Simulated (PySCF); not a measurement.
C$_{3}$H$_{3}$ (SMILES [C]#CC), doublet, at a GFN2-xTB geometry. Base run: DF-B3LYP/aug-cc-pVDZ in PySCF.

Here is a job for PySCF.
```python
from pyscf import gto, scf, dft
import numpy

mol = gto.M(
    atom='''
C     0.00175930   -0.00079138    0.33446282
C     0.00804284   -0.00361788    1.52903105
C    -0.00590540    0.00265640   -1.12268107
H     0.03996787    1.03022063   -1.47944750
H     0.85747672   -0.55120368   -1.48748952
H    -0.92082503   -0.46849982   -1.47793980
''',
    basis='aug-cc-pvdz',
    spin=1,
    verbose=4,
)
print('smallest overlap eigenvalue', numpy.linalg.eigvalsh(mol.intor('int1e_ovlp'))[0])

mf = dft.UKS(mol)
mf.xc = 'b3lyp'
mf = mf.density_fit(auxbasis='def2-universal-jkfit')
mf.kernel()
```

Variants of this job, named by their change (the remove_linear_dep_ rows call `scf.addons.remove_linear_dep_` with both `threshold` and the trigger `lindep` set to the value shown):

```csv
change,ΔE vs base (mEh),basis functions,orbitals kept,dipole (D),SCF cycles,outcome
base,0.000,96,96,4.53,14,converged
remove_linear_dep_ threshold = 1e-3,-,96,-,-,50,not converged
cart = on,-2.030,102,101,4.53,14,converged
remove_linear_dep_ threshold = 1e-2,-,96,-,-,50,not converged
remove_linear_dep_ threshold = 1e-8,0.000,96,96,4.53,14,converged
remove_linear_dep_ threshold = 1e-5,0.000,96,96,4.53,14,converged
remove_linear_dep_ threshold = 1e-6,0.000,96,96,4.53,14,converged
remove_linear_dep_ threshold = 1e-4,-,96,-,-,50,not converged
uncontracted = on (with basis='unc-aug-cc-pvdz'),-13.034,138,138,4.54,13,converged
```

Open shells are given as the SCF converged; they aren't shown to be the lowest states, and a large step between rows can be another state.
